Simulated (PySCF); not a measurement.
fluoronium with 1 HF (F2H3), SMILES F.[FH2+] (of its parts, which are bonded in the computed structure), charge +1, multiplicity 1. Geometry optimised at ωB97X-D3(BJ)/def2-TZVP.

PySCF with TDA-PBE0/def2-TZVPD puts the lowest singlet excitations at 12.47, 12.85, 13.01, 13.74, 13.95, 14.29 eV.

Task: What are the lowest excitation roots from PySCF with ADC(2)/aug-cc-pVDZ? (Estimate from the structure and the level; the computed values follow.)

Result: 12.49, 12.77, 13.14, 13.81, 15.24, 15.81 eV. S1 differs by 0.02 eV (second minus first; roots are paired by order, and the bases may differ).
